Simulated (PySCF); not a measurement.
**MP2, SCS-MP2 and SOS-MP2 from spin components**

System: CH$_{3}$O, charge +1, singlet, at a GFN2-xTB geometry. Level: MP2/6-31G* (PySCF). Sums are taken with unrounded values, so a last digit can differ.

Here is a job for PySCF.
```python
from pyscf import gto, scf, mp

mol = gto.M(
    atom='''
C    -0.581525    0.192120    0.002293
O     0.547301   -0.275526    0.000691
H    -1.419429   -0.519911    0.035349
H    -0.820739    1.263826   -0.026630
H     1.350910    0.307572   -0.028009
''',
    basis='6-31g*',
    charge=1,
    spin=0,
    verbose=4,
)

mf = scf.RHF(mol)
mf.kernel()

pt = mp.MP2(mf, frozen=2)
pt.kernel()
print('E(MP2) = %.10f' % pt.e_tot)
mf.analyze()
```

It gave an SCF energy of -114.152918 Eh, a same-spin correlation energy of -0.069856 Eh and an opposite-spin one of -0.214341 Eh.

### Question
Work out the MP2, SCS-MP2 (6/5 and 1/3) and SOS-MP2 (1.3 and 0) correlation and total energies.

### Answer
MP2: -0.214341 + (-0.069856) = -0.284198 Eh, total -114.437116 Eh, as the program printed. SCS-MP2: 1.2 × (-0.214341) + (-0.069856)/3 = -0.280495 Eh, total -114.433413 Eh. SOS-MP2: 1.3 × (-0.214341) = -0.278644 Eh, total -114.431562 Eh. Opposite spins carry 75 % of the MP2 correlation; same-spin pairs are already kept apart by exchange.
